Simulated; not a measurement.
Reactions of `N[AsH]N[SiH3]`.

Gas-phase electronic energies from the program, PBE0-D4/def2-TZVP geometries. CBS: MP2 limit from def2 TZ/QZ plus the TZ coupled-cluster correction, frozen cores. This one scheme is used for every species, atoms too. For atomizations the MP2-based limit and the directly extrapolated one differ by several kJ/mol either way, and by 10 to 25 for some Ge, Se and Sn compounds, so smaller differences from it don't rank the levels. DFT in def2-TZVPP. Open shells (•) are unrestricted, without spin–orbit coupling. Spin–orbit coupling would lower the free atoms: a little for Si. Elements past krypton have def2 core potentials. For As, Ga, Te outer-core shells are correlated without core-valence functions, so the limit isn't a true one: a few kJ/mol of doubt a bond, and 10 to 20 or more in all where bonds break to atoms. Scalar relativity is left out up to krypton. One conformer a species, not always the lowest.

```csv
reaction,ωB97M-V (kJ/mol),r2SCAN-D4 (kJ/mol),ωB97X-V (kJ/mol),CCSD(T)/CBS(def2) (kJ/mol)
`N[AsH]N[SiH3]` + CH₄ → `C[AsH]N[SiH3]` + NH₃,15,16,16,10
`N[AsH]N[SiH3]` + `CNC[SiH2]Cl` → `CN[AsH]N` + `[SiH3]NC[SiH2]Cl`,26,23,26,24
`N[AsH]N[SiH3]` + `[GaH3]` → `N[AsH][GaH2]` + `N[SiH3]`,-48,-57,-46,-55
`N[AsH]N[SiH3]` + H₂Te → `N[AsH][TeH]` + `N[SiH3]`,-61,-72,-58,-67
`N[AsH]N[SiH3]` + CH₃NH₂ → `CN[AsH]N` + `N[SiH3]`,17,14,17,16
`N[AsH]N[SiH3]` + H₂O → `N[AsH]O` + `N[SiH3]`,-12,-15,-14,-6
`N[AsH]N[SiH3]` + H₂ → `N[AsH2]` + `N[SiH3]`,-20,-19,-21,-18
`N[AsH]N[SiH3]` + H₂S → `N[AsH]S` + `N[SiH3]`,-31,-38,-29,-31
`N[AsH]N[SiH3]` + H₂ → `[SiH3]N[AsH2]` + NH₃,-32,-30,-32,-33
`N[AsH]N[SiH3]` → As• + 7 H• + 2 N• + Si•,3358,3316,3387,3345
```

Largest T1 diagnostic: 0.013, for `[GaH3]`.

Wall times of runs on species here (2 to 13 atoms): PBE0-D4/def2-TZVPP single point (20 runs), 0.05 to 6 s each; B97M-V/def2-TZVPP single point (19 runs), 0.15 to 15 s each; PBE0-D4/def2-TZVP relaxation (20 runs), 0.15 s to 2.1 min each; PBE0-D4/def2-TZVP vibrational analysis (19 runs), 0.15 s to 4.6 min each. They ran on 2 to 4 threads of various AMD EPYC, Arm Neoverse and Intel Xeon processors (where recorded). Some hosts were shared with other jobs. The program was a development build.
